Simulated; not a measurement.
The structure below was handed to an optimiser as a first guess. Tert-butanol (intended: SMILES CC(C)(C)O), flat 2D drawing taken as the geometry.

```xyz
15

C     -1.3088     0.8928     0.0000
C      0.0525     0.2535     0.0000
C      1.4138    -0.3859     0.0000
C     -0.5869    -1.1078     0.0000
O      0.6919     1.6148     0.0000
H     -2.2922     1.3547     0.0000
H     -0.8465     1.8770     0.0000
H     -1.8885    -0.0291     0.0000
H      2.3985    -0.8484     0.0000
H      1.9920     0.5337     0.0000
H      1.0742    -1.4217     0.0000
H     -1.0485    -2.0906     0.0000
H      0.3330    -1.6862     0.0000
H     -1.6195    -0.7692     0.0000
H      1.6348     1.8125     0.0000
```
Charge 0, spin multiplicity 1.

Q: Describe the outcome of relaxing it with PBE-D3(BJ)/def2-TZVP, restricted.

A: After 99 energy evaluations the energy has fallen by 498.2 kcal/mol and it ends as a complex of C4H8O + H2 (closest contact H11···H14 2.9 Å), SMILES C=C(O)CC.[H][H]. Against the intended bonding: No longer counted as bonds: C1–C2 (1.50 → 2.53 Å), C3–H11 (1.09 → 2.97 Å), C4–H13 (1.09 → 3.72 Å). Newly counted as bonds: C1–C4 (2.13 → 1.53 Å), H11–H13 (0.79 → 0.75 Å) (as at the start). The end point (C1): minimum of the loosely bound pieces.

Final geometry:
```xyz
15

C     -1.8850     0.9036     0.1488
C      0.5723     0.3155     0.0026
C      1.5080     0.0402     0.9257
C     -0.8332    -0.2056     0.0193
O      0.7898     1.1204    -1.0890
H     -1.7582     1.4540     1.0921
H     -1.8013     1.6214    -0.6778
H     -2.8988     0.4796     0.1336
H      1.2742    -0.6046     1.7697
H      2.5192     0.4480     0.8647
H      1.4207    -2.3641    -0.8139
H     -0.9267    -0.9234     0.8460
H      1.3153    -2.9670    -1.2543
H     -1.0031    -0.7651    -0.9166
H      1.7066     1.4474    -1.0509
```

Another start of this set ends 32.0 kcal/mol lower at this level (the intended structure, SMILES CC(C)(C)O; Cs). The run left the plane of its flat start without a push: numerical noise or an electronic solution of lower symmetry broke it. Distances between the pieces and their soft modes are only loosely converged. Bonds are judged by distance (1.2 times the sum of covalent radii, 1.32 for bridging hydrogen, 1.5 where pieces are held stiffly; atoms across a flat four-ring of two O, N, S or halogen bridges, and doubly bridged s-block atoms, are not joined).
